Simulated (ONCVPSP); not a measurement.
**Scattering properties, ONCV potential for V (Z = 23)**

| Item | Value |
| --- | --- |
| Element | vanadium |
| Generator | ONCVPSP 4.0.1 |
| Type | optimised norm-conserving Vanderbilt (ONCV) |
| Functional | revPBE |
| Relativity | scalar-relativistic |
| Frozen core | [Ne] 3s2 |
| Valence charge | 11 |
| Reference configuration | 3p6 3d3 4s1.5 4p0.5 |
| Partial waves | 4s: rc 2.10 bohr, ncon 3, nbas 6, qcut 4 1/bohr, 2 projectors, debl 2.9 Ha; 3p+4p: rc 1.95 bohr, ncon 4, nbas 8, qcut 7.5 1/bohr, 2 projectors; 3d: rc 2.40 bohr, ncon 4, nbas 9, qcut 6.3 1/bohr, 2 projectors, debl 1 Ha |
| Local potential | polynomial inside 1.50 bohr (lpopt 5, dvloc0 1 Ha) |
| Core correction | Teter function, fcfact 4.25, rcfact 1.6 |

The phase is arctan(r·R′/R) of the radial function R(r), unwrapped; energies in Ha, scanned from -3 to 5 Ha. A pole is an energy at which the radial function vanishes at the test radius. The pseudo phase is shifted by a multiple of π to meet the all-electron one at the reference energy, and phase errors are pseudo minus all-electron; the curves can meet again beyond the range given. Levels narrower than the energy grid can be missing from the lists of poles.

For each channel, where are the poles, and over which energies does the pseudopotential scatter like the atom?

```
channel  radius (bohr)  reference energy (Ha)  poles, all-electron  poles, pseudo  unbroken range about the reference energy with phases within 0.05 rad  phase error 1 Ha above the reference energy (rad)
      s           2.13                  -0.19          -2.56, 2.38    -0.82, 2.38                                                            -0.6 to 4.9                                             +0.005
      p           1.98                  -0.06          -1.49, 3.70    -1.49, 3.71                                                        the whole range                                             +0.000
      d           2.44                  -0.21          -0.07, 2.60    -0.07, 2.68                                                              below 3.5                                             +0.000
```

Note: ghosts flagged at negative energy: s at -22.7 eV; no localised positive-energy state flagged. A true bound ghost makes a file unfit for plane-wave use.

Phases in the s channel:

```
E (Ha)  all-electron  pseudo
 -2.98         1.200   1.306
 -2.54        -1.607   1.272
 -2.10        -1.835   1.225
 -1.66        -1.925   1.152
 -1.22        -2.044   1.015
 -0.78        -2.268  -2.021
 -0.34        -2.815  -2.811
  0.10        -3.751  -3.746
  0.54        -4.260  -4.254
  0.98        -4.470  -4.466
  1.42        -4.580  -4.578
  1.86        -4.651  -4.650
  2.30        -4.704  -4.704
  2.74        -4.751  -4.751
  3.18        -4.798  -4.798
  3.62        -4.855  -4.853
  4.06        -4.936  -4.931
  4.50        -5.087  -5.071
  4.94        -5.506  -5.442
```

The ONCVPSP run behind this took 4.7 s (wall time) on one thread (processor not recorded).
